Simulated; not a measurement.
Reactions of C₃H₁₀SSi, SMILES `CC(C)([SiH3])S`.

Computed with an electronic-structure code on PBE0-D4/def2-TZVP structures; ΔE is electronic, products minus reactants. CBS: MP2 limit from def2 TZ/QZ plus the TZ coupled-cluster correction, frozen cores. This one scheme is used for every species. DFT in def2-TZVPP. def2 core potentials past Kr. For In, Sc, Sn outer-core shells are correlated without core-valence functions, which leaves a few kJ/mol of doubt a bond. Scalar relativity is left out up to krypton. One conformer a species, not always the lowest.

| reaction | PBE-D4 (kJ/mol) | CCSD/CBS(def2) (kJ/mol) | MP2/CBS(def2) (kJ/mol) | PBE0-D4 (kJ/mol) | CCSD(T)/CBS(def2) (kJ/mol) |
| --- | --- | --- | --- | --- | --- |
| `CC(C)([SiH3])S` + `[AlH3]` → `C[C](C)([AlH2])S` + SiH₄ | -3 | 2 | 3 | -1 | 2 |
| `CC(C)([SiH3])S` + `[OH][Sc]([F])[F]` → `[F][Sc]([F])[O][SiH3]` + `CC(C)S` | -109 | -130 | -121 | -115 | -124 |
| `CC(C)([SiH3])S` + `[CH3][In]([NH2])[OH]` → `[CH3][In]([NH2])[O][SiH3]` + `CC(C)S` | -110 | -131 | -123 | -118 | -126 |
| `CC(C)([SiH3])S` + `[NH2][Zn][OH]` → `[NH2][Zn][O][SiH3]` + `CC(C)S` | -105 | -129 | -119 | -115 | -122 |
| `CC(C)([SiH3])S` + `[NH2][SnH2][OH]` → `[OH][SnH2][NH][SiH3]` + `CC(C)S` | -69 | -83 | -77 | -74 | -79 |
| `CC(C)([SiH3])S` + `O[SiH2]CCl` → `O[SiH2]C([SiH3])Cl` + `CC(C)S` | -14 | -15 | -11 | -14 | -14 |
| `CC(C)([SiH3])S` + `[OH][Sc]([F])[Cl]` → `[F][Sc]([Cl])[O][SiH3]` + `CC(C)S` | -108 | -129 | -120 | -114 | -124 |

Largest T1 diagnostic: 0.017, for `[OH][Sc]([F])[F]`.

Wall times of runs on species here (4 to 15 atoms): PBE0-D4/def2-TZVPP single point (17 runs), 0.35 to 5.5 s each on 2 to 4 threads, plus one NVIDIA H100 GPU for 2 of the runs; PBE0-D4/def2-TZVP vibrational analysis (13 runs), 6 s to 2.3 min each on 2 to 4 threads, plus one NVIDIA H100 GPU for 2 of the runs. They ran on various AMD EPYC, Arm Neoverse and Intel Xeon processors (where recorded). Some hosts and some GPUs were shared, and the program was a development build.
